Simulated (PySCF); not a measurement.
## W(OMe)F5, CH$_{3}$F$_{5}$OW: shieldings with and without spin–orbit coupling

Bonds: W1-O2 1.816 Å, W1-F7 1.852 Å, W1-F8 1.858 Å, W1-F9 1.853 Å, W1-F10 1.858 Å, W1-F11 1.853 Å, O2-C3 1.391 Å. C3 carries H4, H5, H6.

Method: GIAO shieldings at PBE0/pcSseg-1 (x2c-TZVPall-2c with s functions decontracted on W), no solvent, Gaussian nuclear model, PBE0-D3(BJ)/def2-SVP geometry; PySCF 2.14.0.

Equivalent atoms are averaged.

Isotropic shieldings, SFX2C-1e:
| atoms | σ (ppm) |
| --- | --- |
| W1 | 2108 |
| F7 | 9.8 |
| F8/F9/F10/F11 | 4.9 |
| O2 | 43.4 |
| C3 | 118.9 |
| H4/H5/H6 | 26.76 |

Question: What does spin–orbit coupling add to each value?

Answer: 
```json
{"atoms": "W1", "place against the nearest atom past Zn": "itself", "spin change": "+3410", "σ, full (ppm)": "5518"}
{"atoms": "F7", "place against the nearest atom past Zn": "bonded", "spin change": "+5.2", "σ, full (ppm)": "15.0"}
{"atoms": "F8/F9/F10/F11", "place against the nearest atom past Zn": "bonded", "spin change": "+6.5", "σ, full (ppm)": "11.4"}
{"atoms": "O2", "place against the nearest atom past Zn": "bonded", "spin change": "-17.9", "σ, full (ppm)": "25.5"}
{"atoms": "C3", "place against the nearest atom past Zn": "2 bonds away", "spin change": "+0.2", "σ, full (ppm)": "119.1"}
{"atoms": "H4/H5/H6", "place against the nearest atom past Zn": "3 bonds away", "spin change": "-0.83", "σ, full (ppm)": "25.92"}
```

Spin change: spin–orbit X2C less spin-free X2C; at a heavy nucleus it also holds the spin-dependent field terms, which shield all compounds of the element alike (a few ppm at F already). Among H and C the largest spin change is at H4/H5/H6 (3 bonds away): deshielded by 0.83 ppm, so its chemical shift rises against a spin-free estimate.

Question: How much does spin–orbit coupling lower the total energy, and what happens to the HOMO–LUMO gap?

Answer: With screened-nuclear spin–orbit coupling the energy falls by 323.3 eV, nearly all of it in the cores of the heavy atoms; the gap goes from 6.54 to 6.41 eV.

Time and hardware: of two timed runs behind this (inputs of 11 atoms), the shorter needed 2.3 min of wall time and the longer 11 min, on one thread of Arm Neoverse V1. The hosts were shared, so the times are rough.
